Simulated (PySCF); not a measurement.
Isomers of C6H15NSi2, mass 157.074 u with the commonest isotopes. Method used: PBE0/pcSseg-1 in PySCF (dipole) on a GFN2-xTB geometry, gas phase. One conformer each, none proved a minimum here; rigid rotors.

Task: Order these by rotational constant A, smallest first.
A. `[CH3:1][NH:2][CH2:3][C@@H:4]1[CH2:5][SiH2:6][CH:7]=[C:8]1[SiH3:9]` with C1–N2–C3–C4 178°, N2–C3–C4–C5 96°, C3–C4–C5–Si6 -153°, C4–C5–Si6–C7 23°, C5–Si6–C7–C8 -12°, C3–C4–C8–C7 148°
B. `[CH3:1][C:2]([CH3:3])=[CH:4][Si@@H:5]1[CH2:6][CH2:7][SiH2:8][NH:9]1` with C2–C4–Si5–C6 62°, C4–Si5–C6–C7 -150°, Si5–C6–C7–Si8 37°, C6–C7–Si8–N9 -27°, C7–Si8–N9–Si5 6°
C. `[CH3:1]/[CH:2]=[CH:3]/[Si@@H:4]1[CH2:5][C@@H:6]([CH3:7])[SiH2:8][NH:9]1` with C2–C3–Si4–C5 90°, C3–Si4–C5–C6 -87°, Si4–C5–C6–C7 -165°, C5–C6–Si8–N9 30°, C6–Si8–N9–Si4 -10°

Result: C (1788 MHz), A (1826 MHz), B (2267 MHz).

Task: Order these by dipole moment, smallest first.
A. `[CH3:1]/[CH:2]=[CH:3]/[Si@@H:4]1[CH2:5][C@@H:6]([CH3:7])[SiH2:8][NH:9]1` with C2–C3–Si4–C5 90°, C3–Si4–C5–C6 -87°, Si4–C5–C6–C7 -165°, C5–C6–Si8–N9 30°, C6–Si8–N9–Si4 -10°
B. `[CH3:1][C:2]([CH3:3])=[CH:4][Si@@H:5]1[CH2:6][CH2:7][SiH2:8][NH:9]1` with C2–C4–Si5–C6 62°, C4–Si5–C6–C7 -150°, Si5–C6–C7–Si8 37°, C6–C7–Si8–N9 -27°, C7–Si8–N9–Si5 6°
C. `[CH3:1][NH:2][CH2:3][C@@H:4]1[CH2:5][SiH2:6][CH:7]=[C:8]1[SiH3:9]` with C1–N2–C3–C4 178°, N2–C3–C4–C5 96°, C3–C4–C5–Si6 -153°, C4–C5–Si6–C7 23°, C5–Si6–C7–C8 -12°, C3–C4–C8–C7 148°

Result: A (1.10 D), B (1.32 D), C (2.84 D).

Task: Order these by out-of-plane moment Σ m c² = (Ia + Ib − Ic)/2, largest first.
A. `[CH3:1][NH:2][CH2:3][C@@H:4]1[CH2:5][SiH2:6][CH:7]=[C:8]1[SiH3:9]` with C1–N2–C3–C4 178°, N2–C3–C4–C5 96°, C3–C4–C5–Si6 -153°, C4–C5–Si6–C7 23°, C5–Si6–C7–C8 -12°, C3–C4–C8–C7 148°
B. `[CH3:1][C:2]([CH3:3])=[CH:4][Si@@H:5]1[CH2:6][CH2:7][SiH2:8][NH:9]1` with C2–C4–Si5–C6 62°, C4–Si5–C6–C7 -150°, Si5–C6–C7–Si8 37°, C6–C7–Si8–N9 -27°, C7–Si8–N9–Si5 6°
C. `[CH3:1]/[CH:2]=[CH:3]/[Si@@H:4]1[CH2:5][C@@H:6]([CH3:7])[SiH2:8][NH:9]1` with C2–C3–Si4–C5 90°, C3–Si4–C5–C6 -87°, Si4–C5–C6–C7 -165°, C5–C6–Si8–N9 30°, C6–Si8–N9–Si4 -10°

Result: C (132.08 u·Å²), B (85.61 u·Å²), A (47.13 u·Å²).

```tsv
SMILES	point group	Ia (u·Å²)	Ib (u·Å²)	Ic (u·Å²)	κ	μa (D)	μb (D)	μc (D)
C/C=C/[Si@@H]1C[C@@H](C)[SiH2]N1	C1	282.58	773.44	791.86	-0.97	0.89	0.24	0.60
CC(C)=C[Si@@H]1CC[SiH2]N1	C1	222.91	781.71	833.41	-0.95	1.12	0.60	0.36
CNC[C@@H]1C[SiH2]C=C1[SiH3]	C1	276.82	616.02	798.58	-0.69	0.77	2.70	0.44
```

Time and hardware: 3 timed runs behind this (PBE0/pcSseg-1 NMR shielding; inputs of 24 atoms) took 58 s to 1.8 min of wall time each, on one thread of various AMD EPYC and Arm Neoverse processors. The hosts were shared with other jobs, which can slow a run.
